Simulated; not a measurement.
Harmonic frequencies (cm⁻¹) at PBE0-D4/def2-TZVP from the program: 123, 184, 246, 272, 329, 598, 673, 713, 782, 821, 838, 898, 963, 1266, 1443, 1445, 2138, 3061, 3148, 3159, 3922.

Each molecule was computed in one conformer, which needn't be the lowest.

**Question.** Which molecule is it?
A. `C[SiH]([O])O`•
B. `[CH3][Ge]([F])[SH]`•
C. `[CH2][SiH](O)O`•
D. `C[O][In][OH]`•

**Answer.** A.

Wall times of runs on species here: PBE0-D4/def2-TZVP vibrational analysis (4 runs), 76 s to 1.9 min each. They ran on 4 threads of various AMD EPYC, Arm Neoverse and Intel Xeon processors. Shared hosts; development build.
